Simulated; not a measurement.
Ideal-gas functions of CH4F2GeO (`[CH3][Ge]([OH])([F])[F]`) at 500 K and 1 bar, from a frequency run at PBE0-D4/def2-TZVP.

Molar mass 142.65 g/mol, point group Cs (symmetry number 1), electronic degeneracy 1, moments of inertia 144.378, 155.988, 158.892 u Å². Harmonic wavenumbers (cm⁻¹, unscaled): 79, 144, 174, 199, 246, 266, 274, 632, 719, 721, 759, 822, 825, 924, 1278, 1448, 1449, 3081, 3179, 3181, 3890.

Use S(trans) = R[1.5 ln M + 2.5 ln T − 1.1517]; rotational temperatures θ = 24.2544 K / I; S(rot) = R[ln(√π/σ · √(T³/θAθBθC)) + 1.5]; for each mode x = 1.438777 ν̃/T, S = R[x/(eˣ − 1) − ln(1 − e⁻ˣ)] and H = RT x/(eˣ − 1); 1 cm⁻¹ = 0.0119627 kJ/mol; R = 8.31446 J/(mol·K).

**Question.** By hand: the entropy, in J/(mol·K).

**Answer.** Translation 181.5. Rotation: θ = 0.168, 0.1555, 0.1526 K, giving 117.7. Vibration, mode by mode: 20.65, 15.70, 14.15, 13.06, 11.36, 10.74, 10.50, 4.40, 3.61, 3.59, 3.30, 2.86, 2.84, 2.27, 1.01, 0.68, 0.67, 0.01, 0.01, 0.01, 0.00, in all 121.4. Electronic 0.0. Sum 420.6 J/(mol·K).

**Question.** By hand: H − E and G − E in kJ/mol, counted from the electronic energy.

**Answer.** Zero-point energy ½ × 24290 × 0.0119627 = 145.3; thermal vibration 30.6; translation, rotation and pV give 4 RT = 16.6. H − E = 192.5 kJ/mol, and G − E = 192.5 − 500 × 420.6/1000 = -17.8 kJ/mol.

Vibration gives 29 % of the entropy, 36.3 J/(mol·K) of it from the modes under 150 cm⁻¹: soft modes count most, and the harmonic formula is weakest for them. The sum counts one conformer and one mirror image; others add a mixing term.

Wall-clock times of runs on this molecule (9 atoms): PBE0-D4/def2-TZVP relaxation, 28 s; PBE0-D4/def2-TZVP vibrational analysis, 1.7 min. They ran on 4 threads (processor not recorded). The program was a development build.
